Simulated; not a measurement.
Values are calculated unless marked as measured or tabulated.
The ytterbium ion Yb+, configuration [Xe] 4f14 6s1. Code: a radial shooting solver on a logarithmic mesh with Libxc functionals. Model: Dirac Kohn-Sham, Slater X-alpha with alpha = 0.552, spin-unpolarised, spherical densities, finite nucleus; Fermi nuclear charge, rms radius 5.3108 fm.

Spin-orbit splittings of the eigenvalues, e(l+1/2) - e(l-1/2), with zeta = 2 splitting/(2l+1) and mean radii in bohr:

2p: occ. 6; splitting (eV) 1041; zeta (eV) 694.0; <r> j=l-1/2 0.06885; <r> j=l+1/2 0.07635
3p: occ. 6; splitting (eV) 220.4; zeta (eV) 146.9; <r> j=l-1/2 0.2067; <r> j=l+1/2 0.2208
3d: occ. 10; splitting (eV) 48.08; zeta (eV) 19.23; <r> j=l-1/2 0.1941; <r> j=l+1/2 0.1985
4p: occ. 6; splitting (eV) 50.14; zeta (eV) 33.42; <r> j=l-1/2 0.4971; <r> j=l+1/2 0.5299
4d: occ. 10; splitting (eV) 9.094; zeta (eV) 3.638; <r> j=l-1/2 0.5558; <r> j=l+1/2 0.5675
4f: occ. 14; splitting (eV) 1.272; zeta (eV) 0.3634; <r> j=l-1/2 0.8000; <r> j=l+1/2 0.8307
5p: occ. 6; splitting (eV) 6.034; zeta (eV) 4.023; <r> j=l-1/2 1.379; <r> j=l+1/2 1.504

Timing: the calculation behind this took 0.23 s of wall time on one thread (processor not recorded).
